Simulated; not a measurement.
A set of 12 reactions (ligand exchange), with CCSD(T)/CBS values in kJ/mol:

```tsv
reaction	ΔE
`C[C@H]1O[C@@H]1[SbH2]` + `[OH][GaH2]` → `[GaH2][O][SbH2]` + `CC1CO1`	-30.1
`C[S][In]([Cl])[Cl]` + H–F → `[F][In]([Cl])[Cl]` + CH₃SH	48.1
`O[Si]O[SiH3]` + `[NH2][Zn][OH]` → `[NH2][Zn][O][SiH3]` + `O[Si]O`	-12.4
`[SiH3][C](=S)[GeH3]` + `BN[SiH2]C` → `BN([SiH3])[SiH2]C` + `S=[CH][GeH3]`	-43.3
`C[SiH2][S][GaH2]` + `OB(O)[TeH]` → `C[SiH2][Te]B(O)O` + `[SH][GaH2]`	-6.2
`N[SiH](F)[SiH2]F` + `C#CO` → `C#CO[SiH2]F` + `N[SiH2]F`	-127.5
`[NH2][AlH2]` + `C[SiH](N)Cl` → `C[SiH](Cl)[NH][AlH2]` + NH₃	-9.0
`C#C[CH](C)[SnH3]` + `FCS` → `FC[S][SnH3]` + `C#CCC`	-76.0
`C=C(Cl)S[SiH3]` + `[OH][AlH][CH2]F` → `F[CH2][AlH][O][SiH3]` + `C=C(S)Cl`	-51.0
`NB(F)[SiH3]` + H₂Te → `NB(F)[TeH]` + SiH₄	-60.4
`BOC([SiH3])[SiH3]` + `[CH3][In]([OH])[F]` → `[CH3][In]([F])[O][SiH3]` + `BOC[SiH3]`	-116.1
`CS[BH][GeH3]` + `CN[SiH2]O` → `C[N]([GeH3])[SiH2]O` + `BSC`	-7.1
```

Gas-phase electronic energies from the program, PBE0-D4/def2-TZVP geometries. CBS: MP2 limit from def2 TZ/QZ plus the TZ coupled-cluster correction, frozen cores. This one scheme is used for every species. Functionals use def2-TZVPP. B3LYP here is the variant with VWN-RPA as its local correlation; programs differ in this. def2 core potentials past Kr. For Ga, Ge, In, Sb, Sn, Te outer-core shells are correlated without core-valence functions, which leaves a few kJ/mol of doubt a bond. Scalar relativity is left out up to krypton. Each species was taken in one conformer, which may not be the lowest.

(1) Give the mean, mean absolute and largest difference (level minus CCSD(T)/CBS, kJ/mol) for: ωB97X-V, B2PLYP, PBE, PBE0, B3LYP, HF/def2-TZVPP, MP2/def2-TZVPP, SCS-MP2/def2-TZVPP, CCSD/def2-TZVPP, CCSD(T)/def2-TZVPP, HF/def2-QZVPP, MP2/def2-QZVPP, SCS-MP2/def2-QZVPP, CCSD/CBS(def2). (An estimate is asked.)

The largest T1 diagnostic in the set is 0.017, for `[NH2][Zn][OH]` (customary mark 0.02).

CCSD(T)/CBS is a level of theory with its own doubt, and the functionals carry their triple-zeta basis error, so these figures describe this set and don't rank the functionals.

Results:

(1) The calculation gave: 
```csv
level,mean,mean absolute,largest
ωB97X-V,-0.7,4.0,-15.2
B2PLYP,-2.0,3.7,-11.5
PBE,7.9,10.0,27.7
PBE0,4.5,6.2,18.9
B3LYP,-0.9,6.4,-17.9
HF/def2-TZVPP,-13.0,14.2,-32.0
MP2/def2-TZVPP,-1.2,4.5,-11.0
SCS-MP2/def2-TZVPP,-3.9,4.5,-12.6
CCSD/def2-TZVPP,-1.9,3.4,-8.2
CCSD(T)/def2-TZVPP,-0.3,2.2,4.6
HF/def2-QZVPP,-14.3,15.4,-33.8
MP2/def2-QZVPP,-1.4,4.1,-10.9
SCS-MP2/def2-QZVPP,-4.1,4.3,-12.3
CCSD/CBS(def2),-1.6,2.1,-4.8
```

Wall-clock times of runs on species here (2 to 15 atoms): PBE0-D4/def2-TZVPP single point (48 runs), 0.15 to 11 s each on 2 to 4 threads, plus one NVIDIA H100 GPU for 4 of the runs; CCSD(T)/def2-QZVPP single point (12 runs), 0.75 s to 2.1 min each on 2 to 4 threads, plus one NVIDIA H100 GPU for 4 of the runs; CCSD(T)/def2-TZVPP single point (46 runs), 0.25 s to 17 min each on 2 to 4 threads, plus one NVIDIA H100 GPU for 10 of the runs; PBE0-D4/def2-TZVP vibrational analysis (37 runs), 1.2 s to 4.3 min each on 2 to 4 threads, plus one NVIDIA H100 GPU for 4 of the runs. They ran on various AMD EPYC, Arm Neoverse and Intel Xeon processors (where recorded). Some hosts and some GPUs were shared, so the times are rough. The program was a development build.
